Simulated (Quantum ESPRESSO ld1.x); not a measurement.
ld1.x (Quantum ESPRESSO 7.5) input

```
 &input
    atom='Pa',
    iswitch=1,
    rel=1,
    lsd=1,
    dft='PZ',
    config='[Rn] 5f3',
    verbosity='high',
    prefix='ld1',
    max_out_wfc=37,
    file_charge='ld1.rho',
 /
```

It prints (banner and zero overlaps left out):

```
     Program LD1 v.7.5 starts

     --------------------------- All-electron run ----------------------------

     scalar relativistic calculation

     atomic number is 91.00
     dft =PZ   lsd =1 sic =0 latt =0  beta=0.20 tr2=1.0E-14
     Exchange-correlation= PZ
                           (   1   1   0   0   0   0   0)
     mesh =2141 r(mesh) = 100.39782 a.u. xmin = -8.00 dx = 0.00800
     1 Ry =  13.60569312 eV, c = 137.03599908

     n l     nl                  e(Ry)          e(Ha)          e(eV)
     1 0     1S 1( 1.00)   -8303.835384198   -4151.917692099-112979.4359813
     2 0     2S 1( 1.00)   -1546.705026433    -773.352513216 -21043.9939414
     2 1     2P 1( 3.00)   -1289.567175448    -644.783587724 -17545.4552506
     3 0     3S 1( 1.00)    -389.431971986    -194.715985993  -5298.4919031
     3 1     3P 1( 3.00)    -317.895832956    -158.947916478  -4325.1931483
     4 0     4S 1( 1.00)     -98.886271984     -49.443135992  -1345.4162707
     4 1     4P 1( 3.00)     -75.516442459     -37.758221229  -1027.4535418
     3 2     3D 1( 5.00)    -254.891900322    -127.445950161  -3467.9809753
     5 0     5S 1( 1.00)     -22.314560725     -11.157280362   -303.6050654
     5 1     5P 1( 3.00)     -15.135246918      -7.567623459   -205.9255249
     4 2     4D 1( 5.00)     -51.693995882     -25.846997941   -703.3326443
     6 0     6S 1( 1.00)      -4.165585909      -2.082792955    -56.6756836
     5 2     5D 1( 5.00)      -7.535668632      -3.767834316   -102.5279949
     4 3     4F 1( 7.00)     -26.293208843     -13.146604421   -357.7373307
     6 1     6P 1( 3.00)      -2.480684865      -1.240342433    -33.7514370
     5 3     5F 1( 3.00)      -0.959012418      -0.479506209    -13.0480287
     1 0     1S 2( 1.00)   -8303.835525571   -4151.917762785-112979.4379047
     2 0     2S 2( 1.00)   -1546.704459035    -773.352229517 -21043.9862216
     2 1     2P 2( 3.00)   -1289.566695155    -644.783347578 -17545.4487159
     3 0     3S 2( 1.00)    -389.417347784    -194.708673892  -5298.2929307
     3 1     3P 2( 3.00)    -317.880807384    -158.940403692  -4324.9887150
     4 0     4S 2( 1.00)     -98.875111963     -49.437555982  -1345.2644309
     4 1     4P 2( 3.00)     -75.506241307     -37.753120653  -1027.3147481
     3 2     3D 2( 5.00)    -254.879920449    -127.439960224  -3467.8179808
     5 0     5S 2( 1.00)     -22.262200804     -11.131100402   -302.8926724
     5 1     5P 2( 3.00)     -15.066392132      -7.533196066   -204.9887078
     4 2     4D 2( 5.00)     -51.682956381     -25.841478191   -703.1824442
     6 0     6S 2( 1.00)      -4.062372802      -2.031186401    -55.2713977
     5 2     5D 2( 5.00)      -7.447491689      -3.723745844   -101.3282865
     4 3     4F 2( 7.00)     -26.277524561     -13.138762280   -357.5239352
     6 1     6P 2( 3.00)      -2.394632020      -1.197316010    -32.5806284
     5 3     5F 2( 0.00)      -0.865634816      -0.432817408    -11.7775617

     final scf error:  6.7E-15 reached in  32 iterations

     Etot =  -54383.246865 Ry,  -27191.623432 Ha, -739921.767876 eV
     Total magnetization:    3.00 Bohr mag.

     Ekin =   63732.592955 Ry,   31866.296477 Ha,  867126.101675 eV
     Encl = -137450.505465 Ry,  -68725.252733 Ha,-1870109.396961 eV
     Eh   =   20232.862388 Ry,   10116.431194 Ha,  275282.116655 eV
     Exc  =    -898.196743 Ry,    -449.098371 Ha,  -12220.589245 eV
```

Run on one thread of a shared host, so times are rough (Intel(R) Xeon(R) Processor @ 2.60GHz): 0.75 s of CPU time, 2.4 s wall, 32 iterations on 2141 mesh points.
